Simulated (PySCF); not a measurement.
Al(H)(F)2(SH2) (AlF2H3S), SMILES S.[F][AlH][F] (of its parts, which are bonded in the computed structure), neutral, multiplicity 1.

Geometry: TPSSh-D3(BJ)/def2-SVP.

These are PBE/def2-TZVPD run with PySCF values and carry that method's errors.

Symmetry labels are those of the subgroup Cs that the program uses (full group Cs).

Computed valence orbital energies around the gap with their symmetry:
| orbital | symmetry | energy (eV) |
|---|---|---|
| HOMO−7 | A' | -10.65 |
| HOMO−6 | A" | -9.95 |
| HOMO−5 | A' | -9.66 |
| HOMO−4 | A' | -9.38 |
| HOMO−3 | A" | -8.94 |
| HOMO−2 | A" | -8.72 |
| HOMO−1 | A' | -8.37 |
| HOMO | A' | -7.54 |
| LUMO | A" | -1.94 |
| LUMO+1 | A' | -1.48 |
| LUMO+2 | A' | -0.45 |
| LUMO+3 | A' | -0.42 |
